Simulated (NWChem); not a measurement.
|  | SMILES | formula | geometry optimised at |
|---|---|---|---|
| A | C[Si@H](F)[SiH](Cl)Cl | CH5Cl2FSi2 | PBE0/def2-SVP |
| B | N[Si@@H](O)[SiH2]Cl | Si2NH6OCl | PBE0/def2-SVP |
| C | Cl[Si@@H](N)[SiH2]O | Si2NH6OCl | PBE0/def2-SVP |
| D | F[SiH2]C[SiH](Cl)Cl | CH5Cl2FSi2 | PBE0/def2-SVP |

Question: Rank by dipole moment, lowest first, as NWChem gives it at PBE/def2-TZVP. Flexible species stand in one conformer each, which need not be the lowest.

Answer: D (0.61 D), B (1.54 D), C (2.02 D), A (2.75 D)
